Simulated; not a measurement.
Values are calculated unless marked as measured or tabulated.
Species: Eu3+. Configuration: [Xe] 4f6.

Code: a radial shooting solver on a logarithmic mesh with Libxc functionals. Model: Dirac Kohn-Sham, PBE, spin-unpolarised, spherical densities, finite nucleus; open shells fill j = l - 1/2 first; Fermi nuclear charge, rms radius 5.1115 fm.

Energy parts (Ry):
part                       energy
total                 -21699.8921
kinetic                23592.7156
electron-nucleus      -53113.3636
Hartree                 8305.2150
exchange-correlation    -484.4592

Orbitals (lengths in bohr, moments of r in powers of bohr; r(90%) holds 90 % of the orbital's charge):
[
 {"orbital": "1s1/2", "occ.": "2", "eigenvalue (Ry)": "-3553.217", "<r>": "0.02232", "<r^4>": "1.226e-06", "r(90%)": "0.0403", "small-component weight": "5.50e-02"},
 {"orbital": "2s1/2", "occ.": "2", "eigenvalue (Ry)": "-585.1308", "<r>": "0.09460", "<r^4>": "0.0001955", "r(90%)": "0.147", "small-component weight": "1.21e-02"},
 {"orbital": "2p1/2", "occ.": "2", "eigenvalue (Ry)": "-555.2590", "<r>": "0.07907", "<r^4>": "0.0001212", "r(90%)": "0.130", "small-component weight": "1.22e-02"},
 {"orbital": "2p3/2", "occ.": "4", "eigenvalue (Ry)": "-507.6336", "<r>": "0.08580", "<r^4>": "0.0001578", "r(90%)": "0.139", "small-component weight": "1.13e-02"},
 {"orbital": "3s1/2", "occ.": "2", "eigenvalue (Ry)": "-130.5941", "<r>": "0.2492", "<r^4>": "0.007647", "r(90%)": "0.366", "small-component weight": "3.81e-03"},
 {"orbital": "3p1/2", "occ.": "2", "eigenvalue (Ry)": "-117.6859", "<r>": "0.2388", "<r^4>": "0.006978", "r(90%)": "0.359", "small-component weight": "3.76e-03"},
 {"orbital": "3p3/2", "occ.": "4", "eigenvalue (Ry)": "-107.9791", "<r>": "0.2517", "<r^4>": "0.008499", "r(90%)": "0.377", "small-component weight": "3.52e-03"},
 {"orbital": "3d3/2", "occ.": "4", "eigenvalue (Ry)": "-85.63037", "<r>": "0.2236", "<r^4>": "0.006205", "r(90%)": "0.349", "small-component weight": "3.40e-03"},
 {"orbital": "3d5/2", "occ.": "6", "eigenvalue (Ry)": "-83.51875", "<r>": "0.2276", "<r^4>": "0.006597", "r(90%)": "0.354", "small-component weight": "3.33e-03"},
 {"orbital": "4s1/2", "occ.": "2", "eigenvalue (Ry)": "-27.78516", "<r>": "0.5654", "<r^4>": "0.1895", "r(90%)": "0.812", "small-component weight": "1.21e-03"},
 {"orbital": "4p1/2", "occ.": "2", "eigenvalue (Ry)": "-22.79445", "<r>": "0.5783", "<r^4>": "0.2167", "r(90%)": "0.841", "small-component weight": "1.13e-03"},
 {"orbital": "4p3/2", "occ.": "4", "eigenvalue (Ry)": "-20.64530", "<r>": "0.6074", "<r^4>": "0.2634", "r(90%)": "0.883", "small-component weight": "1.05e-03"},
 {"orbital": "4d3/2", "occ.": "4", "eigenvalue (Ry)": "-12.42304", "<r>": "0.6458", "<r^4>": "0.3810", "r(90%)": "0.970", "small-component weight": "8.88e-04"},
 {"orbital": "4d5/2", "occ.": "6", "eigenvalue (Ry)": "-12.03594", "<r>": "0.6561", "<r^4>": "0.4058", "r(90%)": "0.986", "small-component weight": "8.65e-04"},
 {"orbital": "5s1/2", "occ.": "2", "eigenvalue (Ry)": "-5.34387", "<r>": "1.351", "<r^4>": "6.134", "r(90%)": "1.94", "small-component weight": "2.64e-04"},
 {"orbital": "5p1/2", "occ.": "2", "eigenvalue (Ry)": "-3.95485", "<r>": "1.500", "<r^4>": "9.724", "r(90%)": "2.18", "small-component weight": "2.13e-04"},
 {"orbital": "5p3/2", "occ.": "4", "eigenvalue (Ry)": "-3.64575", "<r>": "1.582", "<r^4>": "12.03", "r(90%)": "2.30", "small-component weight": "1.93e-04"},
 {"orbital": "4f5/2", "occ.": "6", "eigenvalue (Ry)": "-2.44320", "<r>": "0.8742", "<r^4>": "2.488", "r(90%)": "1.49", "small-component weight": "5.08e-04"},
 {"orbital": "4f7/2", "occ.": "0", "eigenvalue (Ry)": "-2.39350", "<r>": "0.8849", "<r^4>": "2.630", "r(90%)": "1.51", "small-component weight": "4.99e-04"}
]

The highest occupied level is 4f5/2 at -33.241 eV. For comparison, the ionisation energy in NIST's Atomic Spectra Database is 42.9 eV (semi-empirical). In exact Kohn-Sham theory the highest level is minus the ionisation energy, but local and semilocal functionals leave it too shallow, through self-interaction and a potential that decays too fast; potentials with the right tail come closer.

Beside tabulated values, note that spin-unpolarised runs miss the spin-polarisation part of the exchange energy of open shells.

The run behind this took 0.13 s (wall time) on one thread (processor not recorded).
